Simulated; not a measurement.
The numbers below are computed, except where a source is named.
Species: neutral hydrogen. Configuration: 1s1. Code: a radial shooting solver on a logarithmic mesh with Libxc functionals. Model: non-relativistic Kohn-Sham, AM05, spin-polarised, spherical densities, point nucleus; open shells are filled with parallel spins first.

Radial electron density D(r) = 4 pi r^2 rho(r):

| r (bohr) | D(r) (e/bohr) |
|---|---|
| 0.06348 | 0.01372 |
| 0.06822 | 0.01569 |
| 0.07391 | 0.01820 |
| 0.07942 | 0.02079 |
| 0.08604 | 0.02407 |
| 0.09246 | 0.02745 |
| 0.1002 | 0.03171 |
| 0.1085 | 0.03660 |
| 0.1166 | 0.04158 |
| 0.1263 | 0.04785 |
| 0.1357 | 0.05422 |
| 0.1471 | 0.06219 |
| 0.158 | 0.07025 |
| 0.1712 | 0.08028 |
| 0.184 | 0.09035 |
| 0.1993 | 0.1028 |
| 0.2159 | 0.1166 |
| 0.232 | 0.1304 |
| 0.2513 | 0.1472 |
| 0.2701 | 0.1636 |
| 0.2926 | 0.1835 |
| 0.3144 | 0.2027 |
| 0.3406 | 0.2256 |
| 0.3661 | 0.2475 |
| 0.3965 | 0.2731 |
| 0.4296 | 0.2998 |
| 0.4616 | 0.3245 |
| 0.5001 | 0.3524 |
| 0.5374 | 0.3775 |
| 0.5822 | 0.4048 |
| 0.6256 | 0.4284 |
| 0.6778 | 0.4528 |
| 0.7284 | 0.4726 |
| 0.789 | 0.4912 |
| 0.8547 | 0.5056 |
| 0.9185 | 0.5143 |
| 0.995 | 0.5185 |
| 1.069 | 0.5170 |
| 1.158 | 0.5089 |
| 1.245 | 0.4958 |
| 1.349 | 0.4748 |
| 1.449 | 0.4504 |
| 1.57 | 0.4178 |
| 1.701 | 0.3804 |
| 1.828 | 0.3437 |
| 1.98 | 0.3008 |
| 2.128 | 0.2617 |
| 2.305 | 0.2189 |
| 2.477 | 0.1823 |
| 2.683 | 0.1448 |
| 2.884 | 0.1148 |
| 3.124 | 0.08607 |
| 3.384 | 0.06238 |
| 3.637 | 0.04528 |
| 3.939 | 0.03059 |
| 4.234 | 0.02075 |
| 4.586 | 0.01294 |
| 4.928 | 0.008130 |
| 5.339 | 0.004626 |
| 5.738 | 0.002661 |
| 6.215 | 0.001363 |

D(r) has 1 maximum, at r = 1.01 bohr.

The calculation behind this took 0.04 s of wall time on one thread (processor not recorded).
